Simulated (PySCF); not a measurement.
**Steps of a relaxation of [Eu(Cp)2(H2O)]+**

[Eu(Cp)2(H2O)]+ (singlet in the valence; each metal's 4f electrons, 6 of them, lie in its core potential, out of spins and levels). PySCF 2.14.0, RKS PBE0, Eu lcecp-1-SVP with ECP52, C def2-SVP, H def2-SVP, O def2-SVP; non-relativistic Hamiltonian with scalar-relativistic core potentials where named; density fitting; no spin-orbit coupling. Origin of the start: template. Columns: position (Å) and force (eV/Å). Energies are counted from the last step; some of the 38 steps are shown. Forces carry noise of the integration grid, about 0.01 to 0.03 eV/Å.

Run from Python with OMP_NUM_THREADS=4. Where DIIS fails, smearing, a level shift and second-order steps follow.
It took 23 min on 4 threads of Arm Neoverse V1, on a shared host, from the converged density of the start.

```xyz
24
step 0  E = 0.223 eV
Eu    0.0000    0.0000   -0.3003     0.00    0.00   -0.16
C     2.0560   -1.2100    0.7461     0.08    0.32    0.16
C     2.5779   -0.3739   -0.2795     0.22    0.19    0.17
C     2.3786    0.9789    0.1123     0.22   -0.33    0.13
C     1.7333    0.9789    1.3800     0.14   -0.26   -0.05
C     1.5340   -0.3739    1.7717     0.44    0.04   -0.13
H     2.1005   -2.3000    0.7688    -0.02   -0.03    0.00
H     3.0927   -0.7107   -1.1807     0.01    0.01   -0.01
H     2.7137    1.8607   -0.4360     0.01    0.03   -0.02
H     1.4873    1.8607    1.9736    -0.02   -0.01   -0.01
H     1.1083   -0.7107    2.7182     0.02    0.00   -0.07
C    -2.0560    1.2100    0.7461    -0.08   -0.32    0.16
C    -2.5779    0.3739   -0.2795    -0.22   -0.19    0.17
C    -2.3786   -0.9789    0.1123    -0.22    0.33    0.13
C    -1.7333   -0.9789    1.3800    -0.14    0.26   -0.05
C    -1.5340    0.3739    1.7717    -0.44   -0.04   -0.13
H    -2.1005    2.3000    0.7688     0.02    0.03    0.00
H    -3.0927    0.7107   -1.1807    -0.01   -0.01   -0.01
H    -2.7137   -1.8607   -0.4360    -0.01   -0.03   -0.02
H    -1.4873   -1.8607    1.9736     0.02    0.01   -0.01
H    -1.1083    0.7107    2.7182    -0.02    0.00   -0.07
O     0.0000    0.0000   -2.7853     0.00    0.00   -0.25
H     0.0000   -0.7700   -3.3753     0.00    0.09    0.03
H     0.0000    0.7700   -3.3753     0.00   -0.09    0.03
```

```xyz
24
step 12  E = 0.112 eV
Eu    0.0000    0.0000   -0.2029     0.00    0.00   -0.03
C     2.1781   -1.2138    0.7197    -0.01    0.00    0.00
C     2.6511   -0.3682   -0.3185    -0.02    0.00    0.00
C     2.4659    0.9730    0.0948    -0.01   -0.01    0.00
C     1.8770    0.9591    1.3870     0.00    0.00    0.00
C     1.7078   -0.3939    1.7752     0.00    0.00    0.00
H     2.2245   -2.3048    0.7308     0.01    0.00    0.00
H     3.1235   -0.6938   -1.2466     0.00    0.00    0.00
H     2.7692    1.8630   -0.4606     0.01    0.00    0.00
H     1.6533    1.8339    1.9997     0.01    0.00    0.01
H     1.3215   -0.7429    2.7332     0.01    0.00    0.00
C    -2.1781    1.2138    0.7197     0.01    0.00    0.00
C    -2.6511    0.3682   -0.3185     0.02    0.00    0.00
C    -2.4659   -0.9730    0.0948     0.01    0.01    0.00
C    -1.8770   -0.9591    1.3870     0.00    0.00    0.00
C    -1.7078    0.3939    1.7752     0.00    0.00    0.00
H    -2.2245    2.3048    0.7308    -0.01    0.00    0.00
H    -3.1235    0.6938   -1.2466     0.00    0.00    0.00
H    -2.7692   -1.8630   -0.4606    -0.01    0.00    0.00
H    -1.6533   -1.8339    1.9997    -0.01    0.00    0.01
H    -1.3215    0.7429    2.7332    -0.01    0.00    0.00
O     0.0000    0.0000   -2.7117     0.00    0.00   -0.02
H     0.0521   -0.7665   -3.3011     0.01    0.01    0.00
H    -0.0521    0.7665   -3.3011    -0.01   -0.01    0.00
```

```xyz
24
step 25  E = 0.049 eV
Eu    0.0000    0.0000   -0.1894     0.00    0.00    0.00
C     2.1885   -1.2395    0.6884    -0.02    0.01    0.00
C     2.6507   -0.3748   -0.3390    -0.03    0.01    0.02
C     2.4739    0.9597    0.1033    -0.02   -0.02    0.01
C     1.8985    0.9216    1.3997     0.00    0.00    0.00
C     1.7283   -0.4392    1.7632     0.00   -0.01    0.00
H     2.2332   -2.3302    0.6784     0.01   -0.01    0.00
H     3.1262   -0.6836   -1.2714     0.01    0.00   -0.01
H     2.7686    1.8599   -0.4395     0.01    0.00    0.00
H     1.6797    1.7855    2.0297     0.01   -0.01    0.01
H     1.3519   -0.8056    2.7192     0.01    0.00   -0.01
C    -2.1885    1.2395    0.6884     0.02   -0.01    0.00
C    -2.6507    0.3748   -0.3390     0.03   -0.01    0.02
C    -2.4739   -0.9597    0.1033     0.02    0.02    0.01
C    -1.8985   -0.9216    1.3997     0.00    0.00    0.00
C    -1.7283    0.4392    1.7632     0.00    0.01    0.00
H    -2.2332    2.3302    0.6784    -0.01    0.01    0.00
H    -3.1262    0.6836   -1.2714    -0.01    0.00   -0.01
H    -2.7686   -1.8599   -0.4395    -0.01    0.00    0.00
H    -1.6797   -1.7855    2.0297    -0.01    0.01    0.01
H    -1.3519    0.8056    2.7192    -0.01    0.00   -0.01
O     0.0000    0.0000   -2.6635     0.00    0.00   -0.27
H     0.5850   -0.5114   -3.2494    -0.14    0.22    0.13
H    -0.5850    0.5114   -3.2494     0.14   -0.22    0.13
```

Q: Where does the relaxation end?

A: It converges at step 37 in C2:
```xyz
24
step 37  E = 0
Eu    0.0000    0.0000   -0.1720
C     2.1985   -1.2638    0.6410
C     2.6460   -0.3653   -0.3634
C     2.4768    0.9542    0.1254
C     1.9189    0.8729    1.4271
C     1.7538   -0.4997    1.7473
H     2.2448   -2.3538    0.5936
H     3.1140   -0.6464   -1.3087
H     2.7722    1.8722   -0.3869
H     1.7144    1.7146    2.0906
H     1.3927   -0.8973    2.6966
C    -2.1985    1.2638    0.6410
C    -2.6460    0.3653   -0.3634
C    -2.4768   -0.9542    0.1254
C    -1.9189   -0.8729    1.4271
C    -1.7538    0.4997    1.7473
H    -2.2448    2.3538    0.5936
H    -3.1140    0.6464   -1.3087
H    -2.7722   -1.8722   -0.3869
H    -1.7144   -1.7146    2.0906
H    -1.3927    0.8973    2.6966
O     0.0000    0.0000   -2.6254
H     0.7717   -0.0404   -3.2078
H    -0.7717    0.0404   -3.2078
```

Q: How did the contacts change?

A: 
| contact | start (Å) | end (Å) |
| --- | --- | --- |
| Eu1–C3 (Cp) | 2.605 | 2.678 |
| Eu1–C13 (Cp) | 2.605 | 2.678 |
| Eu1–O22 (H2O) | 2.485 | 2.453 |
| Eu1–C5 (Cp) | 2.605 | 2.646 |
| Eu1–C15 (Cp) | 2.605 | 2.646 |


No frequency check is given that shows the relaxed geometry to be a minimum. An lcecp potential fixes the number of 4f electrons, so in runs with it no electron can move into or out of that shell.
